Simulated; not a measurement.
The input (input.yaml):

```yaml
crystal:
  periodic: [false, false, false]
  atoms:
    - { symbol: Si, position_ang: [0.392, 0.5229, 1.3035] }
    - { symbol: O, position_ang: [0.1594, -0.4523, -0.5006] }
    - { symbol: C, position_ang: [-0.7549, -0.294, -1.5638] }
    - { symbol: Cl, position_ang: [-0.8529, 2.0217, 0.7378] }
    - { symbol: Cl, position_ang: [2.0233, 1.559, 1.9339] }
    - { symbol: Cl, position_ang: [-0.5945, -0.4973, 2.7356] }
    - { symbol: H, position_ang: [1.1043, -1.1644, -0.0018] }
    - { symbol: H, position_ang: [1.4773, -0.9478, 0.8793] }
    - { symbol: H, position_ang: [-1.644, -0.9077, -1.398] }
    - { symbol: H, position_ang: [-0.2646, -0.5945, -2.4906] }
    - { symbol: H, position_ang: [-1.0454, 0.7544, -1.6354] }
magnetization:
  spin_polarized: true
basis:
  gaussian: { orbitals: "6-31G" }
hamiltonian:
  xc: r2scan
  dispersion: d4
relax:
  f_tol: 0.15
  max_steps: 25
  restrain:
    - { distance: [0, 7], at: 1.42, k: 30.0 }
    - { distance: [6, 1], at: 0.97, k: 30.0 }
    - { distance: [0, 1], at: 3.07, k: 30.0 }
    - { distance: [6, 7], at: 1.92, k: 30.0 }
```

Launched with:

```bash
$ dft run input.yaml --threads 2 --pin off --max-ram 3072MiB --backend cpu --events-out ev --progress --plain --runs-dir out
```

Hardware: 2 threads of AMD EPYC 7R13 Processor (Zen 3), with other jobs on the host.

Roughly how long does this run take, and how much memory?

69 s, with a peak of 0.3 GiB, for 12 ionic steps.
